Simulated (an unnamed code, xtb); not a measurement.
C4H8O2SSi: which of two isomers lies lower

Structure X: `CO[Si@@H]1SC[C@@H]1C=O`, a singlet. Structure Y: `C[C@H](C=O)C(=S)O[SiH3]`, a singlet. Both are isolated molecules in the gas phase, relaxed with PBE-D3(BJ)/def2-SVP, each in the lowest conformer that the search found.

Quicker runs give these differences E(Y) − E(X): GFN2-xTB +0.029 eV; HF/STO-3G +1.187 eV (at GFN2-xTB geometries); r2SCAN-D4/def2-SVP +0.643 eV (at GFN2-xTB geometries).

Q: Estimate E(Y) − E(X) at the level CCSD(T)/def2-SVP + ΔMP2/def2-TZVPP.

A: Calculated at CCSD(T)/def2-SVP + ΔMP2/def2-TZVPP: E(Y) − E(X) = +0.790 eV, so structure X lies lower.

How the difference moves with the method:

| level | geometry | E(Y) − E(X) (eV) | departure from the last row (eV) | job, with rough time for the two |
| --- | --- | --- | --- | --- |
| GFN2-xTB | GFN2-xTB | +0.029 | −0.761 | optimisation |
| HF/STO-3G | GFN2-xTB | +1.187 | +0.397 | single point, 0.56 s |
| r2SCAN-D4/def2-SVP | GFN2-xTB | +0.643 | −0.147 | single point, 5.8 s |
| PBE-D3(BJ)/def2-SVP | PBE-D3(BJ)/def2-SVP | +0.595 | −0.195 | optimisation, 70 s |
| HF/def2-SVP | PBE-D3(BJ)/def2-SVP | +0.669 | −0.121 | part of the CCSD(T) run |
| MP2/def2-SVP | PBE-D3(BJ)/def2-SVP | +0.467 | −0.323 | part of the CCSD(T) run |
| CCSD(T)/def2-SVP | PBE-D3(BJ)/def2-SVP | +0.422 | −0.368 | single point |
| CCSD(T)/def2-SVP + ΔMP2/def2-TZVPP | PBE-D3(BJ)/def2-SVP | +0.790 |  | single point, 2.4 min |

As drawn, Y has 1 C–C, 1 C=S, 2 Si–H in place of 1 S–Si, 1 C–S, 1 C–Si, 2 C–H. Structure X has a 4-membered ring, Y no ring.

None of the levels shown reverses the order. The largest departure from CCSD(T)/def2-SVP + ΔMP2/def2-TZVPP is that of GFN2-xTB, 0.761 eV. The last row adds to CCSD(T) the change of the MP2 difference between the two basis sets, here +0.368 eV, a large step that makes the value less sure.

With thermal terms from frequencies at re-optimised GFN2-xTB minima (ideal gas, soft modes damped towards free rotors, one conformer each, 298.15 K, 1 atm): the zero-point term adds −0.153 eV; ΔH is +0.647 and ΔG +0.634 eV.

The correlated steps freeze 16 core orbitals. Run with the unnamed code, xtb 6.7.1; the last row on 4 threads of Arm Neoverse V1 on a shared host.

Wall times with 16 atoms in the input: unnamed code (10 runs), 0.28 to 60 s each. They ran on 4 threads of Arm Neoverse V1. Each time covers all that its run computed. The machines were shared, and the unnamed code was a development build.
